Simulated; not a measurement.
C₄H₉FGeSi, SMILES `[CH3][GeH2][C]#C[SiH](C)F` at its PBE0-D4/def2-TZVP geometry, where that method's forces vanish. Total charge 0; spin multiplicity 1.

```xyz
16

C     1.9138    0.6039   -2.5629
Ge    2.5011    0.3690   -0.7216
C     0.9730    0.0413    0.3764
C    -0.0083   -0.1557    1.0641
Si   -1.4946   -0.4891    2.0621
C    -3.0106   -0.4981    1.0015
F    -1.6302    0.6656    3.1622
H     2.7712    0.7964   -3.2089
H     1.2244    1.4459   -2.6291
H     1.4054   -0.2964   -2.9086
H     3.4418   -0.8376   -0.5785
H     3.1930    1.6307   -0.1837
H    -1.3118   -1.7666    2.7903
H    -2.9389   -1.2892    0.2508
H    -3.9045   -0.6761    1.6038
H    -3.1248    0.4558    0.4820
```

Task: What forces (eV/Å) does r2SCAN-D4/def2-TZVPP give on these atoms? (Best estimate.)

Result: The calculation gave: 
```
C1  -0.008  0.001 -0.039
Ge2  0.018 -0.009  0.079
C3   0.405  0.086 -0.281
C4  -0.385 -0.085  0.264
Si5  0.057 -0.035 -0.046
C6   0.011 -0.015  0.012
F7  -0.014  0.036  0.034
H8  -0.020 -0.005  0.015
H9   0.016 -0.020  0.005
H10  0.011  0.022  0.009
H11 -0.039  0.049 -0.010
H12 -0.029 -0.051 -0.022
H13 -0.009  0.019 -0.013
H14 -0.020  0.025  0.009
H15  0.010  0.005 -0.023
H16 -0.005 -0.022  0.006
```

Wall-clock times of runs on this molecule (16 atoms): PBE0-D4/def2-TZVPP single point, 8.1 s; r2SCAN-D4/def2-TZVPP single point, 9.5 s; PBE0-D4/def2-TZVP relaxation, 36 s; PBE0-D4/def2-TZVP vibrational analysis, 5.2 min. They ran on one NVIDIA H100 GPU, with 3 threads (processor not recorded). Some GPUs were shared with other jobs. The program was a development build.
